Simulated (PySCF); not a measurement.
CH3BO, charge +1, multiplicity 2. Atoms are numbered in the order given.

```xyz
6

B     -1.3267    -0.1102     0.0000
H     -1.7669    -0.2613    -1.1194
H     -2.1071     0.9001     0.0000
H     -1.7669    -0.2613     1.1194
O      1.3526     0.0225     0.0000
C      0.2423    -0.0011     0.0000
```
Charge +1, spin multiplicity 2.

The structure is a stationary point at ωB97X-D3(BJ)/def2-TZVP. The geometry has at least one imaginary mode, so it is a saddle point at that level. The spin state was assumed, not searched. The isomer is the one that the SMILES or the coordinates give; other isomers of the formula were not compared.

These are PBE/def2-TZVPD in PySCF values and carry that method's errors.

Mulliken values depend strongly on the basis, most of all with diffuse functions as here. ESP charges are fitted to the potential on shells at 1.4 to 2.0 van der Waals radii. Atomic charges (e):

| atom | meta-Löwdin | Mulliken | ESP fit | Mulliken spin |
|---|---|---|---|---|
| B1 | [?] | -0.29 | 0.04 | 0.51 |
| H2 | [?] | 0.25 | 0.13 | 0.07 |
| H3 | [?] | 0.33 | 0.20 | 0.28 |
| H4 | [?] | 0.25 | 0.13 | 0.07 |
| O5 | [?] | 0.14 | 0.07 | 0.06 |
| C6 | [?] | 0.32 | 0.42 | 0.01 |

Q: Some entries are withheld; supply them. (An estimate is asked for; the answer gives what the named calculation found.)

A: 
- B1, meta-Löwdin: -0.32
- H2, meta-Löwdin: 0.21
- H3, meta-Löwdin: 0.30
- H4, meta-Löwdin: 0.21
- O5, meta-Löwdin: 0.06
- C6, meta-Löwdin: 0.54
